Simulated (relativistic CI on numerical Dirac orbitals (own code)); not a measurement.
## Sg7+: computed level list

Computed by Dirac-Coulomb-Breit CI, KLI orbitals optimised for each configuration, a model potential for QED, unscaled Slater integrals (own radial code, finite nucleus).

CI space (outside the closed core [Xe] 4f14 5d10): 5f13 6s2 6p6, 5f14 6s2 6p5, 5f13 6s2 6p5 6d, 5f12 6s2 6p6 6d, 5f12 6s2 6p6 7s, 5f13 6s2 6p5 6f, 5f12 6s2 6p6 5g, 5f13 6s2 6p5 7s, 5f14 6s 6p6, 5f13 6s 6p6 6d, 5f12 6s2 6p6 7p, 5f13 6s2 6p5 6g, 5f13 6s2 6p5 7p, 5f12 6s2 6p6 6f, 5f11 6s2 6p6 6d 7p, 5f12 6s2 6p6 7d, 5f13 6s 6p6 6f, 5f12 6s2 6p6 8s, 5f11 6s2 6p6 7s 7p, 5f13 6s2 6p5 7d, 5f12 6s2 6p6 8p. Double excitations out of closed p, d and f shells are left out; levels of such configurations are missing from the list, as are those of other unlisted configurations, and high levels can miss mixing partners.

The lowest level is 5f13 6s2 6p6 2F°_7/2, with 100 % of that term; Hund's rules for 5f13 6s2 6p6 give 2F° with J = 7/2, in agreement.

| No. | Configuration | Term | J | E (eV) | % | Lifetime (s) | jj configuration (%) |
| --- | --- | --- | --- | --- | --- | --- | --- |
| 1 | 5f13 6s2 6p6 | 2F° | 7/2 | 0.0000 | 100 |  | 5f7/2^7 (100) |
| 2 | 5f14 6s2 6p5 | 2P° | 3/2 | 2.8534 | 100 |  | 6p3/2^3 (100) |
| 3 | 5f13 6s2 6p6 | 2F° | 5/2 | 3.6095 | 100 | 2.64e-03 | 5f5/2^5 5f7/2^8 (100) |
| 4 | 5f14 6s2 6p5 | 2P° | 1/2 | 31.3150 | 99 | 3.39e-06 | 6p1/2 6p3/2^4 (99) |
| 5 | 5f13 6s2 6p5 6d | 4D | 7/2 | 35.0627 | 58 | 3.88e-07 | 5f7/2^7 6p3/2^3 6d3/2 (91) |
| 6 | 5f12 6s2 6p6 6d | 4F | 9/2 | 35.2478 | 66 | 6.65e-05 | 5f7/2^6 6d3/2 (80) |
| 7 | 5f13 6s2 6p5 6d | 4D | 7/2 | 35.7084 | 27 | 1.86e-07 | 5f7/2^7 6p3/2^3 6d3/2 (54) |
| 8 | 5f13 6s2 6p5 6d | 4D | 5/2 | 36.1322 | 18 | 1.25e-08 | 5f7/2^7 6p3/2^3 6d3/2 (63) |
| 9 | 5f13 6s2 6p5 6d | 4G | 9/2 | 36.1541 | 30 | 3.76e-08 | 5f7/2^7 6p3/2^3 6d3/2 (65) |
| 10 | 5f12 6s2 6p6 6d | 4G | 11/2 | 36.2939 | 42 |  | 5f7/2^6 6d3/2 (59) |
| 11 | 5f13 6s2 6p5 6d | 4P | 5/2 | 36.4304 | 40 | 1.21e-08 | 5f7/2^7 6p3/2^3 6d3/2 (63) |
| 12 | 5f12 6s2 6p6 6d | 2K | 15/2 | 36.4914 | 49 |  | 5f7/2^6 6d3/2 (94) |
| 13 | 5f13 6s2 6p5 6d | 2H | 9/2 | 36.5611 | 23 | 3.10e-08 | 5f7/2^7 6p3/2^3 6d3/2 (61) |
| 14 | 5f13 6s2 6p5 6d | 2G | 7/2 | 36.6050 | 40 | 4.79e-07 | 5f7/2^7 6p3/2^3 6d3/2 (58) |
| 15 | 5f13 6s2 6p5 6d | 2P | 3/2 | 36.6652 | 38 | 9.35e-09 | 5f7/2^7 6p3/2^3 6d3/2 (91) |
| 16 | 5f13 6s2 6p5 6d | 4I | 13/2 | 36.8651 | 22 |  | 5f7/2^6 6d3/2 (49) |
| 17 | 5f12 6s2 6p6 6d | 2H | 11/2 | 36.9039 | 23 |  | 5f7/2^6 6d3/2 (74) |
| 18 | 5f13 6s2 6p5 6d | 2D | 5/2 | 37.1973 | 17 | 1.45e-08 | 5f7/2^6 6d3/2 (42) |
| 19 | 5f13 6s2 6p5 6d | 4D | 7/2 | 37.5505 | 34 | 2.20e-07 | 5f7/2^7 6p3/2^3 6d3/2 (68) |
| 20 | 5f13 6s2 6p5 6d | 2H | 11/2 | 37.7520 | 27 |  | 5f7/2^7 6p3/2^3 6d3/2 (35) |
| 21 | 5f13 6s2 6p5 6d | 2I | 13/2 | 37.7771 | 28 |  | 5f7/2^7 6p3/2^3 6d3/2 (58) |
| 22 | 5f12 6s2 6p6 6d | 2D | 3/2 | 38.1894 | 38 | 5.49e-08 | 5f7/2^6 6d3/2 (52) |
| 23 | 5f12 6s2 6p6 6d | 4P | 5/2 | 38.1903 | 17 | 1.03e-08 | 5f7/2^6 6d3/2 (50) |
| 24 | 5f13 6s2 6p5 6d | 4F | 9/2 | 38.1970 | 33 | 2.08e-08 | 5f7/2^7 6p3/2^3 6d3/2 (78) |
| 25 | 5f13 6s2 6p5 6d | 4I | 15/2 | 38.2792 | 78 | 5.06e-02 | 5f7/2^7 6p3/2^3 6d5/2 (78) |
| 26 | 5f13 6s2 6p5 6d | 2S | 1/2 | 38.3618 | 41 | 6.06e-08 | 5f7/2^7 6p3/2^3 6d3/2 (91) |
| 27 | 5f13 6s2 6p5 6d | 4G | 11/2 | 38.4704 | 43 |  | 5f7/2^7 6p3/2^3 6d3/2 (82) |
| 28 | 5f12 6s2 6p6 6d | 4F | 7/2 | 38.4940 | 28 | 8.26e-09 | 5f7/2^6 6d5/2 (36) |
| 29 | 5f13 6s2 6p5 6d | 4F | 9/2 | 38.5713 | 46 | 5.19e-07 | 5f7/2^7 6p3/2^3 6d5/2 (55) |
| 30 | 5f12 6s2 6p6 6d | 2I | 11/2 | 38.7535 | 22 |  | 5f7/2^6 6d5/2 (34) |
| 31 | 5f13 6s2 6p5 6d | 2D | 5/2 | 38.7788 | 26 | 2.68e-08 | 5f7/2^7 6p3/2^3 6d5/2 (43) |
| 32 | 5f12 6s2 6p6 6d | 4K | 17/2 | 38.7999 | 96 | 1.29e-02 | 5f7/2^6 6d5/2 (96) |
| 33 | 5f12 6s2 6p6 6d | 4F | 9/2 | 38.8587 | 21 | 5.05e-06 | 5f7/2^7 6p3/2^3 6d3/2 (32) |
| 34 | 5f12 6s2 6p6 6d | 2G | 7/2 | 38.9803 | 23 | 1.68e-08 | 5f7/2^6 6d3/2 (34) |
| 35 | 5f13 6s2 6p5 6d | 2F | 5/2 | 39.0257 | 26 | 6.91e-09 | 5f5/2^5 5f7/2^8 6p3/2^3 6d3/2 (55) |
| 36 | 5f13 6s2 6p5 6d | 4H | 13/2 | 39.1089 | 63 |  | 5f7/2^7 6p3/2^3 6d5/2 (73) |
| 37 | 5f13 6s2 6p5 6d | 2H | 11/2 | 39.1816 | 44 |  | 5f7/2^7 6p3/2^3 6d5/2 (64) |
| 38 | 5f13 6s2 6p5 6d | 2D | 3/2 | 39.2076 | 34 | 4.00e-08 | 5f7/2^7 6p3/2^3 6d5/2 (45) |
| 39 | 5f12 6s2 6p6 6d | 2F | 7/2 | 39.3156 | 39 | 3.56e-08 | 5f5/2^5 5f7/2^7 6d3/2 (54) |
| 40 | 5f12 6s2 6p6 6d | 2G | 9/2 | 39.4107 | 31 | 2.42e-08 | 5f7/2^6 6d5/2 (52) |
| 41 | 5f13 6s2 6p5 6d | 4D | 3/2 | 39.4391 | 26 | 2.03e-09 | 5f5/2^5 5f7/2^8 6p3/2^3 6d3/2 (41) |
| 42 | 5f13 6s2 6p5 6d | 2P | 1/2 | 39.4711 | 31 | 1.04e-09 | 5f7/2^7 6p3/2^3 6d5/2 (43) |
| 43 | 5f12 6s2 6p6 6d | 4H | 13/2 | 39.4997 | 48 |  | 5f7/2^6 6d5/2 (77) |
| 44 | 5f13 6s2 6p5 6d | 2G | 7/2 | 39.5208 | 31 | 1.42e-07 | 5f7/2^7 6p3/2^3 6d3/2 (42) |
| 45 | 5f13 6s2 6p5 6d | 2D | 5/2 | 39.6909 | 26 | 2.11e-09 | 5f7/2^7 6p3/2^3 6d5/2 (47) |

Energies count from the lowest computed level; ° marks odd parity; lifetimes are radiative, by E1, M1, E2 decay to levels of this space only; some are left blank where a channel outside the calculation adds to the decay or the decay crosses a small, uncertain gap. Filled j subshells are mostly left out of the jj labels.

The mean weight of the leading LS term, summed over parents, in these 45 levels is 42 %, and that of the leading jj configuration (from the same eigenvectors) 63 %, so jj coupling describes them better and the LS labels are nominal.

At this charge configurations can still be misplaced by up to about 7 % of their energy. Levels and lines within the n = 5 or 6 shells can be off by up to 10 % or somewhat more, and those that change n by about 2 %, since core polarisation is missing. Levels that differ in their count of f electrons can be misplaced by several ten thousand cm⁻¹, since the correlation energy of f electrons is missing or only estimated; rates across such gaps can be off by orders of magnitude.

LS names give the leading component of a level, which can be under half, so a name can repeat, a term be missing and a line seem to break the LS rules.

Timing: the calculation behind this took 7.8 s of wall time on one thread of Arm Neoverse V1. The host was shared with other jobs, which can slow a run.
